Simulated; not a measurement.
Basis-set extrapolation for CH4FNSi (`FC1N[SiH2]1`) (PBE0-D4/def2-TZVP geometry, frozen core). Multiplicity 1, RHF reference.

|  | def2-TZVPP | def2-QZVPP |
| --- | --- | --- |
| HF | -483.060641 | -483.078899 |
| MP2 correlation | -0.741473 | -0.800489 |
| CCSD(T) correlation | -0.797020 | not run |

Energies in hartree. Use E(X) = E(∞) + A·exp(−7.88·√X) for Hartree–Fock and E(X) = E(∞) + B·X^(−2.97) for correlation, with X = 3 and 4, and add CCSD(T) minus MP2 of the smaller set to the MP2 limit.

What is the CCSD(T) energy at the basis-set limit?

HF limit: -483.078899 + (-0.018258) × 0.13774 = -483.08141. MP2 limit: -0.800489 + (-0.059016) × 0.74074 = -0.84420. Higher-order term: -0.797020 − (-0.741473) = -0.05555. Total: -483.98116 hartree, 324.2 kJ/mol below CCSD(T)/def2-TZVPP.

Wall-clock times of runs on this molecule (8 atoms): PBE0-D4/def2-TZVPP single point, 3.7 s; PBE0-D4/def2-TZVP vibrational analysis, 98 s. They ran on 2 threads of Arm Neoverse V1. The hosts were shared, so the times are rough. The program was a development build.
